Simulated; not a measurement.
C2H5B2ClO. Total charge 0; spin multiplicity 1. The bonds changed during the relaxation, so this is another structure than the one it started from.

```xyz
11

O     0.9542    1.3016   -0.9450
C     0.0007    0.4124   -0.5514
Cl   -1.1147   -1.9442    0.2843
B     0.1228   -1.0409   -0.7865
B    -0.0052   -0.4772    0.9750
C    -0.8107    0.8301    0.6093
H     1.5600    0.8656   -1.5535
H     0.8882   -1.6890   -1.4186
H     0.7753   -0.7755    1.8135
H    -1.8900    0.7477    0.5287
H    -0.4805    1.7691    1.0443
```

List the harmonic frequencies (cm⁻¹, unscaled) at PBE0-D4/def2-TZVP. (Estimate.)

Computed: 213, 281, 378, 396, 442, 475, 493, 686, 721, 742, 769, 815, 844, 932, 950, 1015, 1045, 1057, 1194, 1345, 1449, 1453, 2710, 2725, 3132, 3207, 3829.

Is this a minimum?

Yes, all 27 modes are real.

Give the ideal-gas thermochemistry at 298.15 K and 1 bar (rigid rotor, harmonic oscillator; point group C1, symmetry number 1).

Zero-point energy 199.2 kJ/mol; H(298) − E = 217.3 kJ/mol; entropy 319.8 J/(mol·K), of which translation 166.6, rotation 112.1, vibration 41.1; G(298) − E = 122.0 kJ/mol.

Wall times of runs on this molecule (11 atoms): PBE0-D4/def2-TZVP relaxation, 17 s; PBE0-D4/def2-TZVP vibrational analysis, 1.7 min. They ran on 4 threads of Intel Xeon 6975P-C. The hosts were shared, and the program was a development build.
